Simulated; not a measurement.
An input meant for C3H9N6Nd⁺, that is Nd(fmdH)3 with one electron fewer (charge 1, singlet).

```yaml
crystal:
  periodic: [false, false, false]
  atoms:
    - {symbol: Nd, position_ang: [-0.059263, -0.055082, 0.064017]}
    - {symbol: N, position_ang: [0.801744, -0.404823, 2.348841]}
    - {symbol: C, position_ang: [2.030388, -0.009627, 2.012224]}
    - {symbol: N, position_ang: [2.298717, 0.232800, 0.730240]}
    - {symbol: H, position_ang: [0.674664, -0.537619, 3.354325]}
    - {symbol: H, position_ang: [2.820654, 0.122440, 2.795054]}
    - {symbol: H, position_ang: [3.257774, 0.542292, 0.560751]}
    - {symbol: N, position_ang: [-2.348370, 0.800131, 0.400940]}
    - {symbol: C, position_ang: [-2.013925, 2.026491, -0.003496]}
    - {symbol: N, position_ang: [-0.730233, 2.300402, -0.230076]}
    - {symbol: H, position_ang: [-3.355103, 0.667314, 0.517756]}
    - {symbol: H, position_ang: [-2.799524, 2.809980, -0.156604]}
    - {symbol: H, position_ang: [-0.563094, 3.256664, -0.549901]}
    - {symbol: N, position_ang: [-0.402698, -2.340991, -0.796934]}
    - {symbol: C, position_ang: [-0.002540, -2.004211, -2.023943]}
    - {symbol: N, position_ang: [0.232636, -0.721075, -2.293044]}
    - {symbol: H, position_ang: [0.139379, -2.737410, -2.762034]}
    - {symbol: H, position_ang: [0.139379, -2.787410, -2.812034]}
    - {symbol: H, position_ang: [0.547565, -0.550666, -3.250229]}
basis:
  gaussian: {orbitals: def2-mTZVPP, fitting: {mean_field: cc-pVTZ-jkfit}}
total_charge: 1
hamiltonian: {xc: {name: PBE-QIDH}}
scf: {omitted_lower_state_checks: [starts]}
output: {forces: true}
```

```sh
$ dft run in.yaml --threads 4 --pin off --events-out ev --progress --plain --max-ram 6963MiB
```

Predict how the program answers.

The input was rejected before any iteration.
```
Functional definition: PBE-QIDH
  name "PBE-QIDH"
  cite "Brémond, Sancho-García, Pérez-Jiménez & Adamo, J. Chem. Phys. 141, 031101 (2014) doi:10.1063/1.4890314"
  cite "Perdew, Burke & Ernzerhof, Phys. Rev. Lett. 77, 3865 (1996) doi:10.1103/PhysRevLett.77.3865"
  parameter a = 3^(-1/3)
  parameter c = 1/3
  exchange = (1 - a)*pbe_x + a*exact_x
  correlation = (1 - c)*pbe_c + c*(mp2_os + mp2_ss)
these checks for a lower state are left out or cut short: starts
Error: [file] the basis set cc-pVTZ-JKFIT has no functions for Nd
```

Run time: the run behind this (19 atoms in its input) lasted 0.1 s of wall time on 4 threads of AMD EPYC 9R45. The host was shared, so the time is rough. The program was a development build.
